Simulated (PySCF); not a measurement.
C₂H₈O₃Si. Atoms are numbered in the order given.

```xyz
14

C      2.6216    -0.1824    -0.9838
O      1.3208    -0.3756    -0.4927
C      0.7395     0.7834     0.0886
Si    -0.9965     0.2449     0.6199
O     -2.0049     0.6565    -0.6408
O     -0.8966    -1.3914     0.8886
H      2.6469     0.5858    -1.7819
H      2.9716    -1.1379    -1.4017
H      3.3191     0.1333    -0.1819
H      0.7001     1.6194    -0.6385
H      1.3399     1.1351     0.9544
H     -1.4698     0.8770     1.8780
H     -2.9298     0.3929    -0.5660
H     -0.1472    -1.7561     0.3904
```

Geometry optimised at B3LYP-D3(BJ)/def2-SVP. The values are those of a single conformer.

Method: CAM-B3LYP/def2-TZVP (PySCF).

ESP charges are fitted to the potential on shells at 1.4 to 2.0 van der Waals radii. Atomic charges (e):

```json
[
 {"atom": "C1", "Löwdin": "-0.36", "ESP fit": "-0.43", "meta-Löwdin": "-0.10", "IAO": "-0.18", "Mulliken": "-0.19"},
 {"atom": "O2", "Löwdin": "0.11", "ESP fit": "-0.07", "meta-Löwdin": "-0.40", "IAO": "-0.40", "Mulliken": "-0.34"},
 {"atom": "C3", "Löwdin": "-0.43", "ESP fit": "-0.32", "meta-Löwdin": "-0.26", "IAO": "-0.37", "Mulliken": "-0.18"},
 {"atom": "Si4", "Löwdin": "0.06", "ESP fit": "0.74", "meta-Löwdin": "1.22", "IAO": "1.37", "Mulliken": "0.63"},
 {"atom": "O5", "Löwdin": "-0.13", "ESP fit": "-0.72", "meta-Löwdin": "-0.76", "IAO": "-0.81", "Mulliken": "-0.53"},
 {"atom": "O6", "Löwdin": "-0.13", "ESP fit": "-0.63", "meta-Löwdin": "-0.76", "IAO": "-0.81", "Mulliken": "-0.53"},
 {"atom": "H7", "Löwdin": "0.10", "ESP fit": "0.15", "meta-Löwdin": "0.10", "IAO": "0.12", "Mulliken": "0.11"},
 {"atom": "H8", "Löwdin": "0.11", "ESP fit": "0.16", "meta-Löwdin": "0.12", "IAO": "0.15", "Mulliken": "0.13"},
 {"atom": "H9", "Löwdin": "0.10", "ESP fit": "0.15", "meta-Löwdin": "0.09", "IAO": "0.12", "Mulliken": "0.11"},
 {"atom": "H10", "Löwdin": "0.13", "ESP fit": "0.16", "meta-Löwdin": "0.11", "IAO": "0.13", "Mulliken": "0.11"},
 {"atom": "H11", "Löwdin": "0.12", "ESP fit": "0.11", "meta-Löwdin": "0.10", "IAO": "0.12", "Mulliken": "0.11"},
 {"atom": "H12", "Löwdin": "-0.05", "ESP fit": "-0.12", "meta-Löwdin": "-0.14", "IAO": "-0.18", "Mulliken": "-0.08"},
 {"atom": "H13", "Löwdin": "0.18", "ESP fit": "0.45", "meta-Löwdin": "0.35", "IAO": "0.37", "Mulliken": "0.32"},
 {"atom": "H14", "Löwdin": "0.18", "ESP fit": "0.35", "meta-Löwdin": "0.35", "IAO": "0.37", "Mulliken": "0.33"}
]
```

Computed Mayer and Wiberg (Löwdin basis) orders of the bonds:
```tsv
bond	Mayer	Wiberg
C1–O2	0.97	1.53
O2–C3	0.91	1.45
C3–Si4	0.95	1.06
Si4–O5	1.20	1.66
Si4–O6	1.21	1.66
C1–H7	0.97	0.93
C1–H8	0.97	0.94
C1–H9	0.97	0.93
C3–H10	0.95	0.88
C3–H11	0.95	0.88
Si4–H12	0.95	0.91
O5–H13	0.88	1.02
O6–H14	0.86	0.99
```
